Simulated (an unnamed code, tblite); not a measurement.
Forces on CH₇B₃O (relaxed from a model of B3H7(CO), whose bonding it doesn't keep) at its PBE0-D4/def2-SVP geometry. Charge 0, multiplicity 1.

The xTB rows come from tblite.

GFN1-xTB (tblite), largest force 1.59 eV/Å:

```xyz
12
positions Å, forces eV/Å
B     0.137   -0.768    0.887    0.517   -0.658    0.664
B    -0.526    0.845    0.636   -0.151    0.970    0.390
H     0.094    0.301    1.674   -0.059   -0.014    0.059
B    -0.279   -0.244   -0.824    0.375    0.040   -0.747
C     1.022    0.193   -1.499   -1.391   -0.487    0.589
O     1.983    0.518   -1.994    0.499    0.179   -0.194
H    -0.412   -1.429   -1.065   -0.030    0.347   -0.263
H    -0.621   -1.598    1.323    0.332    0.295   -0.229
H     1.321   -1.028    0.877   -0.484    0.031   -0.006
H    -1.689    0.997    0.916    0.464   -0.030   -0.179
H     0.144    1.834    0.430   -0.325   -0.355    0.055
H    -1.174    0.381   -1.360    0.253   -0.317   -0.139
```

GFN2-xTB (tblite), largest force 3.22 eV/Å:

```
B 0.550 -0.434 0.720
B 0.023 0.860 0.506
H -0.214 -0.141 -0.334
B 0.559 -0.023 -1.588
C -2.741 -0.920 1.420
O 1.349 0.468 -0.612
H 0.017 0.611 -0.067
H 0.552 0.315 -0.219
H -0.633 -0.108 0.110
H 0.635 0.110 -0.189
H -0.541 -0.333 0.145
H 0.445 -0.405 0.108
```

PBE-D4/def2-TZVP (unnamed code), largest force 1.50 eV/Å:

```
B 0.030 -0.040 0.097
B -0.016 0.073 0.081
H -0.014 -0.022 -0.104
B 0.184 0.056 -0.135
C -1.271 -0.426 0.671
O 1.083 0.365 -0.555
H -0.033 0.071 0.008
H 0.093 0.092 -0.069
H -0.138 0.027 0.002
H 0.136 -0.017 -0.053
H -0.081 -0.112 0.024
H 0.027 -0.067 0.033
```

Wall-clock times with 12 atoms in the input: PBE-D4/def2-TZVP single point in the unnamed code, 1.5 s on 4 threads, on Arm Neoverse V2. The hosts were shared with other jobs. The unnamed code was a development build.
